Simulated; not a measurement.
Someone proposes this structure and relaxes it. NbH5, start shape: trigonal bipyramidal.

```xyz
6

Nb     0.0000     0.0000     0.0000
H      0.0000     0.0000     2.0669
H      0.0000     0.0000    -2.0669
H      2.0669     0.0000     0.0000
H     -1.0335     1.7900     0.0000
H     -1.0335    -1.7900     0.0000
```
Charge 0, spin multiplicity 1.

Where does a relaxation with CCSD(T)/def2-TZVP with def2 ECPs, restricted, no frozen orbitals as run take it?

After 11 energy evaluations the energy has fallen by 70.1 kcal/mol and the intended bonds are there, in a shape that is five-coordinate with largest angles of 122° and 120°. The end point (C2v): first-order saddle, 174i cm⁻¹. The lowest imaginary mode moves mainly H2, H3.
Displaced along the imaginary mode, the structure relaxes by a further 0.69 kcal/mol and now the bonds are those of the previous point, in a shape that is five-coordinate with largest angles of 122° and 122° (now against before: sorted bond angles differing by up to 28°). The end point (C4v): minimum.

Final distances Nb1–H2 1.743 Å, Nb1–H3 1.743 Å, Nb1–H4 1.743 Å, Nb1–H5 1.778 Å, Nb1–H6 1.743 Å; angles at Nb1 76, 76, 76, 76, 119, 119, 119, 119, 122, 122°.

Frozen orbitals beyond the core potentials: 0. Bonds are judged by distance (1.2 times the sum of covalent radii, 1.32 for bridging hydrogen, 1.5 where pieces are held stiffly; atoms across a flat four-ring of two O, N, S or halogen bridges, and doubly bridged s-block atoms, are not joined).
